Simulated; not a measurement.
The boron ion B4+, 1 electrons, occupied as 1s0.5 2s0.5 (fractional occupations, a model configuration).

Method: Dirac Kohn-Sham, PBE, spin-unpolarised, spherical densities, finite nucleus; Fermi nuclear charge, rms radius 2.406 fm; computed with a radial shooting solver on a logarithmic mesh with Libxc functionals.

Energy parts (eV):
total: -211.930
kinetic: 211.773
electron-nucleus: -424.353
Hartree: 20.054
exchange-correlation: -19.403

Orbitals (lengths in bohr, moments of r in powers of bohr; <r^-3> diverges for s and p1/2; r(max) is where P^2 peaks; r(90%) holds 90 % of the orbital's charge):
1s1/2: occ. 0.5; eigenvalue (eV) -321.5821; <r^4> 0.03570; r(90%) 0.530; r(max) 0.1974; small-component weight 3.39e-04
2s1/2: occ. 0.5; eigenvalue (eV) -72.2345; <r^4> 5.364; r(90%) 1.90; r(max) 1.077; small-component weight 7.54e-05
2p1/2: occ. 0; eigenvalue (eV) -69.8410; <r^4> 3.484; r(90%) 1.71; r(max) 0.8574; small-component weight 7.41e-05
2p3/2: occ. 0; eigenvalue (eV) -69.8169; <r^4> 3.489; <r^-3> 4.499; r(90%) 1.71; r(max) 0.8578; small-component weight 7.41e-05

The highest occupied level is 2s1/2 at -72.234 eV. The density falls to 0.001 e/bohr^3 at r = 2.21 bohr. The electron density at the nucleus is 23.03 e/bohr^3.

Run on one thread of a shared host, so times are rough (Intel(R) Xeon(R) Platinum 8375C CPU @ 2.90GHz): 0.04 s of CPU time, 0.04 s wall, 13 iterations on 2189 mesh points.
